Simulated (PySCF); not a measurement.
## Telling isomers of C₆H₈F₄ apart by NMR

- geometry: PBE0-D3(BJ)/def2-SVP
- NMR shieldings at PBE0/pcSseg-1/GIAO
- code: PySCF 2.14
- single conformer, in vacuum, non-relativistic, rapidly exchanging positions averaged

Referencing at the same level of theory: TMS for ¹H (σ = 31.27 ppm) and ¹³C (σ = 184.41 ppm). Splittings of carbon signals by F and P are missing where no couplings were computed. Where no couplings were computed, multiplicities follow the n + 1 count of equivalent neighbours, and m marks all less simple cases (inequivalent or close neighbours, rings, F or P nearby). Shifts are as computed. Against solution values, carbons near 30 ppm lie about +2 ppm off and those near 130 ppm about +5 ppm. Of 1211 compounds with measured shifts, 218 miss one by over three times the rms of a fit or turn the order of signals round; such compounds aren't used in these exercises.

(1) Tabulate the signals of `C/C=C(/CF)CC(F)(F)F`, `FC/C=C/CCC(F)(F)F` and their relative energies.

(2) What is the quickest way to tell C/C=C(/CF)CC(F)(F)F from FC/C=C/CCC(F)(F)F?

Results:

(1) 
```tsv
SMILES	carbon types	δC	δH	E rel. (kcal/mol)
C/C=C(/CF)CC(F)(F)F	2×C 1×CH 2×CH2 1×CH3	140.3, 135.3, 131.6, 88.1, 31.6, 17.0	6.03 (m, 1H), 4.89 (m, 2H), 2.82 (m, 2H), 1.90 (d, 3H)	0.0
FC/C=C/CCC(F)(F)F	1×C 2×CH 3×CH2	136.2, 133.4, 131.6, 83.2, 37.6, 29.4	5.95 (m, 1H), 5.64 (m, 1H), 4.98 (m, 2H), 2.27 (m, 2H), 1.82 (m, 2H)	1.8
```

Energies are electronic energies at PBE0/pcSseg-1 on these geometries, without zero-point or thermal terms, each for the one conformer computed, which needn't be the lowest.

(2) Both give the same number of carbon signals, but DEPT or the intensities differ. The first has an allylic methyl carbon (CH3) at 17.0 ppm, the second an alkene CH at 133.4 ppm. Their most deshielded carbons lie at 140.3 and 136.2 ppm.

Of two timed runs behind this (PBE0/pcSseg-1 NMR shielding; inputs of 18 atoms), the shorter needed 65 s of wall time and the longer 68 s, on one thread of Arm Neoverse N1. The hosts were shared, so the times are rough.
